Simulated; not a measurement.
All-electron atom: the francium ion Fr4+ in [Hg] 6p3. Calculated with a radial shooting solver on a logarithmic mesh with Libxc functionals: Dirac Kohn-Sham, revPBE, spin-unpolarised, spherical densities, finite nucleus; open shells fill j = l - 1/2 first; Fermi nuclear charge, rms radius 5.6951 fm.

Normalised radial functions P(r) = r R(r) (large component), r in bohr:

r,5p1/2,5p3/2,6s1/2
0.0005753,0.0105,0.0008,0.0354
0.0007735,0.0139,0.0014,0.0437
0.00104,0.0184,0.0025,0.0534
0.001398,0.0246,0.0043,0.0647
0.00188,0.0332,0.0073,0.0771
0.002527,0.0452,0.0125,0.0901
0.003398,0.0623,0.0210,0.1024
0.004568,0.0864,0.0350,0.1115
0.006142,0.1199,0.0571,0.1139
0.008258,0.1651,0.0909,0.1044
0.0111,0.2227,0.1397,0.0774
0.01505,0.2908,0.2065,0.0267
0.02023,0.3519,0.2811,-0.0436
0.0272,0.3786,0.3441,-0.1202
0.03657,0.3258,0.3539,-0.1703
0.04916,0.1485,0.2545,-0.1483
0.0661,-0.1495,0.0125,-0.0257
0.08887,-0.4485,-0.3094,0.1534
0.1195,-0.5048,-0.4997,0.2448
0.1606,-0.1263,-0.3008,0.1005
0.216,0.5003,0.2721,-0.2109
0.2904,0.7537,0.7135,-0.3357
0.3904,0.1830,0.4303,-0.0188
0.5249,-0.8129,-0.4785,0.4347
0.7057,-1.3438,-1.2042,0.4183
0.9487,-1.0776,-1.1723,-0.1835
1.276,-0.5028,-0.6528,-0.7994
1.715,-0.1354,-0.2148,-0.9026
2.306,-0.0191,-0.0387,-0.5616
3.1,-0.0012,-0.0033,-0.1983
4.168,0.0000,-0.0001,-0.0367
5.603,0.0000,0.0000,-0.0029

5p1/2: eigenvalue -209.20 eV, 3 radial nodes at r = 0.0576, 0.171, 0.413 bohr, <r> = 0.789 bohr, 90 % of the charge inside 1.13 bohr. 5p3/2: eigenvalue -173.40 eV, 3 radial nodes at r = 0.0669, 0.190, 0.454 bohr, <r> = 0.871 bohr, 90 % of the charge inside 1.24 bohr. 6s1/2: eigenvalue -65.101 eV, 5 radial nodes at r = 0.0170, 0.0691, 0.178, 0.395, 0.880 bohr, <r> = 1.69 bohr, 90 % of the charge inside 2.39 bohr.

Timing: the run behind this took 0.15 s on one thread (processor not recorded).
